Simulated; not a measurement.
The same group exchange along the group V, Nb, Ta.

Gas-phase electronic energies from the program, PBE0-D4/def2-TZVP geometries. CCSD(T)/CBS adds triple-zeta CCSD(T) − MP2 to the extrapolated MP2 energy (def2 sets, frozen cores). Double bonds are as drawn, so ΔE can hold a change between cis and trans. DFT in def2-TZVPP. Elements past krypton have def2 core potentials. For Nb, Ta, V outer-core shells are correlated without core-valence functions, which leaves a few kJ/mol of doubt a bond. Scalar relativity is left out up to krypton. Each species was taken in one conformer, which may not be the lowest.

```json
{"reaction": "`[NH]=[V]([NH2])([OH])[F]` + `C/N=C(\\N)O` → `[NH]=[V]([NH2])([NH2])[F]` + `CN=C(O)O`", "CCSD(T)/CBS(def2) (kcal/mol)": "14.7"}
{"reaction": "`[NH]=[Nb]([NH2])([OH])[F]` + `C/N=C(\\N)O` → `[NH]=[Nb]([NH2])([NH2])[F]` + `CN=C(O)O`", "CCSD(T)/CBS(def2) (kcal/mol)": "16.7"}
{"reaction": "`[NH]=[Ta]([NH2])([OH])[F]` + `C/N=C(\\N)O` → `[NH]=[Ta]([NH2])([NH2])[F]` + `CN=C(O)O`", "CCSD(T)/CBS(def2) (kcal/mol)": "?"}
```

Task: Fill in the missing values. (Best estimate.)

Result: The calculation gave: `[NH]=[Ta]([NH2])([OH])[F]` + `C/N=C(\N)O` → `[NH]=[Ta]([NH2])([NH2])[F]` + `CN=C(O)O`: +16.8 kcal/mol.

Largest T1 diagnostic: 0.031, for `[NH]=[V]([NH2])([NH2])[F]`, so its coupled-cluster energy is less sure.

Wall times of runs on species here (9 to 11 atoms): PBE0-D4/def2-TZVPP single point (8 runs), 1.9 to 4.3 s each; CCSD(T)/def2-TZVPP single point (8 runs), 87 s to 6.9 min each. They ran on 4 threads of various Arm Neoverse and Intel Xeon processors (where recorded). Some hosts were shared with other jobs. The program was a development build.
